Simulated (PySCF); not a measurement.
Work out the structure from these simulated measurements.

Formula: C7H5F3O.

| Property | Result |
| --- | --- |
| UV, first state | lowest singlet excitation: 5.36 eV (231 nm, f = 0.009) [TDDFT PBE0/def2-SVPD] |
| 13C NMR | chemical shifts (computed TMS as zero) by class: 164.9 (1 C), 143.1 (2 C), 136.2 (1 C), 133.3 (1 C), 128.0 (2 C) ppm [GIAO CAM-B3LYP/pcSseg-2] |
| Rotational structure | rotational constants A, B, C: 2.854, 0.676, 0.604 GHz [PBE0-D3(BJ)/def2-SVP] |
| Triplet | lowest triplet excitation (Tamm–Dancoff): 4.05 eV [TDA PBE0/def2-SVPD] |
| Dipole | 2.12 D [PBE0/def2-SVPD] |
| 1H NMR | chemical shifts (computed TMS as zero) by class: 7.61 (2 H), 7.37 (2 H), 7.37 (1 H) ppm [GIAO CAM-B3LYP/pcSseg-2] |
| Polarisability | 86.0 au [PBE0/def2-SVPD] |
| Couplings | largest of the computed one-bond spin–spin couplings (means over like bonds): 19F–13C -333.7 (×3), 13C–1H +171.5 (×2), 13C–1H +170.1, 13C–1H +168.7 (×2) Hz [B3LYP/pcJ-1, spin–dipole term left out for some pairs] |
| NMR, other nuclei | isotropic shieldings of nuclei other than C and H, by class: 161 (1 O), 246 (3 F) ppm [GIAO CAM-B3LYP/pcSseg-2] |

Electronic properties: PySCF, gas phase, density fitting. Levels stand in brackets. Isolated species at its PBE0-D3(BJ)/def2-SVP geometry (one conformer only). NMR classes are plain means over equivalent atoms (diastereotopic ones count apart unless rotation or inversion swaps them), as if these changed places fast.

Q: Propose a structure and show how it fits.

A: Numbering: `[F:1][C:2]([F:3])([F:4])[O:5][c:6]1[cH:7][cH:8][cH:9][cH:10][cH:11]1`. Its formula, C7H5F3O, gives 4 degrees of unsaturation: 1 ring and 3 π bonds in the structure found (Kekulé form). 7 carbons fall into 5 classes; from least to most shielded: aromatic carbon bearing oxygen [C6] (164.9 ppm), aromatic CH carbon [C8/C10] (143.1 ppm, 2 C), aromatic CH carbon [C9] (136.2 ppm), CF3 carbon [C2] (133.3 ppm), aromatic CH carbon [C7/C11] (128.0 ppm, 2 C, up to 4.2 ppm apart in this geometry). Hydrogen classes from least to most shielded: 2 H on the meta carbons, C8/C10 (7.61 ppm), 2 H on the ortho carbons, C7/C11 (7.37 ppm), 1 H on the para carbon, C9 (7.37 ppm). The other shieldings belong to: 161 ppm, aryl ether oxygen [O5]; 246 ppm, fluorine of a CF3 group [F1/F3/F4]. The couplings run between: -333.7 Hz, fluorine of a CF3 group [F1] and CF3 carbon [C2] (with 2 like pairs); +171.5 Hz, aromatic CH carbon [C7] and its hydrogen (with 1 like pair); +170.1 Hz, aromatic CH carbon [C9] and its hydrogen; +168.7 Hz, aromatic CH carbon [C8] and its hydrogen (with 1 like pair). By its constants the optimised geometry is an asymmetric top. Structure: PhOCF3, `C(Oc1ccccc1)(F)(F)F`. Computed isomers that give other values at the same levels: `Oc1ccc(C(F)(F)F)cc1` (smallest rotational constant: 0.565 GHz; this holds for the one conformer computed); `Oc1cccc(C(F)(F)F)c1` (rotational constant A: 2.139 GHz; this holds for the one conformer computed); `C=CC1=C(OC(F)(F)F)C1=C` (rotational constant A: 1.856 GHz; this holds for the one conformer computed). The assignments are read from this structure; whether some other isomer fits the data as well wasn't checked.

Conformer computed: `[F:1][C:2]([F:3])([F:4])[O:5][c:6]1[cH:7][cH:8][cH:9][cH:10][cH:11]1`: F1–C2–O5–C6 60°, C2–O5–C6–C7 -178°.

Wall time of the runs with 16 atoms in the input: TDDFT PBE0/def2-SVPD, 39 s on 2 threads; B3LYP/pcJ-1 indirect spin-spin coupling, 54 s on 2 threads; PBE0-D3(BJ)/def2-SVP geometry optimisation (4 runs), 58 s to 1.8 min each on 1 to 2 threads; CAM-B3LYP/pcSseg-2 NMR shielding, 91 s on 2 threads. They ran on Arm Neoverse V1 or Intel Xeon 6975P-C (where recorded). The times give a sense of scale, and aren't a controlled comparison. Some hosts were shared, so the times are rough.
